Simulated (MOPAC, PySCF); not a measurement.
[Cd(OH)(OCH3)], neutral singlet in the gas phase. 

Cartesian coordinates (Å):
```xyz
8

Cd     0.1912     0.0394     0.0495
O      1.3205     0.6468    -1.4546
H      1.4924     1.6030    -1.3572
O     -1.0408    -0.7373     1.3893
C     -0.6750    -0.8624     2.7481
H      0.2227    -1.4989     2.9128
H     -1.5179    -1.3452     3.2826
H     -0.4878     0.1130     3.2498
```
Charge 0, spin multiplicity 1.

All levels are single points at this geometry (TPSS-D3(BJ)/def2-SVP); Pople sets use spherical d functions. Orbital energies aren't observables, and empty levels follow the basis.

```
level                                   HOMO (eV)  LUMO (eV)  gap (eV)  dipole (D)  vertical IE, Delta-SCF (eV)
--------------------------------------  ---------  ---------  --------  ----------  ---------------------------
PBE-D3(BJ)/def2-TZVP in PySCF               -5.76      -2.44      3.32        1.95                            –
TPSSh-D3(BJ)/def2-TZVP in PySCF             -6.43      -1.90      4.53        2.02                            –
B3LYP/6-31G* (LANL2DZ on Cd) in PySCF       -6.58      -1.62      4.96        1.99                            –
BP86/6-31G* (LANL2DZ on Cd) in PySCF        -5.39      -2.26      3.13        1.86                            –
M06-2X/6-31G* (LANL2DZ on Cd) in PySCF      -8.43      -0.53      7.89        2.13                            –
PM3 in MOPAC                                -9.71       0.32     10.03        2.39                            –
```
